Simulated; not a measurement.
Gas-phase electronic energies from the program, PBE0-D4/def2-TZVP geometries. CBS: MP2 limit from def2 TZ/QZ plus the TZ coupled-cluster correction, frozen cores. This one scheme is used for every species. Functionals use def2-TZVPP. B3LYP here is the variant with VWN-RPA as its local correlation; programs differ in this. One conformer a species, not always the lowest.

`CSBS` + `CCB(Cl)Cl` → `CCBSC` + `SB(Cl)Cl`  (redistribution)

`CSBS`:

```xyz
9

C     0.099    0.250   -1.631
S     0.915   -0.209   -0.081
B    -0.392   -0.091    1.114
S    -0.148   -0.442    2.849
H     0.854    0.204   -2.416
H    -0.293    1.263   -1.571
H    -0.702   -0.450   -1.863
H    -1.493    0.232    0.790
H     1.160   -0.756    2.810
```

`CCB(Cl)Cl`:

Z-matrix (Å, degrees):
```
C
C 1 1.521
H 1 1.092 2 111.1
H 1 1.092 2 111.3 3 -120.2
H 1 1.092 2 111.3 3 120.2
B 2 1.557 1 117.6 3 -180.0
H 2 1.099 1 110.8 3 57.2
H 2 1.099 1 110.9 3 -57.1
Cl 6 1.753 2 119.9 1 179.9
Cl 6 1.749 2 122.6 1 -0.2
```

`CCBSC`:

```xyz
14

C    -0.635    0.027   -2.148
C    -0.211   -0.173   -0.698
B     0.151    1.135    0.083
S     0.646    1.197    1.780
C     0.626   -0.519    2.347
H    -0.870   -0.920   -2.640
H     0.155    0.514   -2.726
H    -1.520    0.665   -2.215
H    -0.996   -0.705   -0.143
H     0.652   -0.853   -0.647
H     0.122    2.221   -0.425
H     0.931   -0.522    3.393
H     1.324   -1.125    1.772
H    -0.376   -0.941    2.268
```

`SB(Cl)Cl`:

```xyz
5

S    -0.289    1.041   -0.914
B     0.329   -0.097    0.317
Cl    1.799    0.339    1.153
Cl   -0.474   -1.599    0.703
H    -1.366    0.316   -1.259
```

```tsv
level	ΔE (kJ/mol)	difference from CCSD(T)/CBS
PBE-D4	15.3	-1.5
PBE0-D4	16.7	-0.1
B3LYP-D4	16.0	-0.8
ωB97X-V	17.5	0.7
ωB97M-V	16.9	0.1
B2PLYP	17.1	0.3
PBE	16.0	-0.8
r2SCAN	17.7	0.9
PBE0	17.3	0.5
HF/def2-TZVPP	21.2	4.4
SCS-MP2/def2-TZVPP	17.0	0.2
CCSD/def2-TZVPP	17.6	0.8
CCSD(T)/def2-TZVPP	17.1	0.3
HF/def2-QZVPP	21.1	4.3
MP2/CBS(def2)	16.6	-0.2
CCSD/CBS(def2)	17.3	0.5
CCSD(T)/CBS	16.8	0
```

Largest T1 diagnostic among the species: 0.013.

In def2-TZVPP, CCSD(T) changes the Hartree–Fock value by −4.1 kJ/mol (the triples alone add −0.6 kJ/mol) and MP2 changes it by −4.2 kJ/mol.

CCSD(T)/CBS has its own doubt, a few kJ/mol and more with outer-core shells, so smaller differences from it don't rank the levels.

Wall times of runs on species here (5 to 14 atoms): PBE-D4/def2-TZVPP single point (4 runs), 1.3 to 7.5 s each on 2 to 4 threads; B3LYP-D4/def2-TZVPP single point (4 runs), 2.4 to 7 s each on 2 to 4 threads; wB97X-V/def2-TZVPP single point (4 runs), 4 to 19 s each on 2 to 4 threads; CCSD(T)/def2-QZVPP single point, 14 s on one NVIDIA H100 GPU, with 2 threads; PBE0-D4/def2-TZVP relaxation (4 runs), 9.5 s to 2.7 min each on 2 to 4 threads; PBE0-D4/def2-TZVP vibrational analysis (3 runs), 34 s to 3.9 min each on 2 to 4 threads. They ran on various AMD EPYC, Arm Neoverse and Intel Xeon processors. The hosts and some GPUs were shared with other jobs. The program was a development build.
